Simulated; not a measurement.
Reaction (isomerisation): `CO[SiH2]CO` → `C[Si](C)(O)O`

Gas-phase electronic energies from the program, PBE0-D4/def2-TZVP geometries. CCSD(T)/CBS adds triple-zeta CCSD(T) − MP2 to the extrapolated MP2 energy (def2 sets, frozen cores). Functionals use def2-TZVPP. Each species was taken in one conformer, which may not be the lowest.

| species | r2SCANh energy (Eh) |
| --- | --- |
| `CO[SiH2]CO` | -520.92350 |
| `C[Si](C)(O)O` | -521.05281 |

Question: Work out ΔE.

Answer: ΔE = (-521.05281) − (-520.92350) = -0.12931 Eh = -3.52 eV. CCSD(T)/CBS gives -3.51 eV.

Question: What do rigid-rotor, harmonic-oscillator terms from PBE0-D4/def2-TZVP frequencies (298.15 K, 1 bar) make of the CCSD(T)/CBS value? (Estimate.)

Answer: the program gave: ΔZPE = +0.01 eV, ΔH = -3.48 eV, ΔS = 1 J/(mol·K), ΔG = -3.48 eV.

Largest T1 diagnostic among the species: 0.011.

From BLYP to BHLYP (50 % exact exchange), in def2-TZVPP and without D4, ΔE moves by −0.19 eV. At CCSD(T), def2-SVP lies +0.50 eV from the extrapolated value and def2-TZVPP +0.06 eV.

Wall-clock times of runs on species here (13 atoms): PBE0-D4/def2-TZVPP single point (2 runs), 2.7 to 3.1 s each; CCSD(T)/def2-TZVPP single point (2 runs), 3.2 to 3.9 min each. They ran on 4 threads of Arm Neoverse V2. The hosts were shared, so the times are rough. The program was a development build.
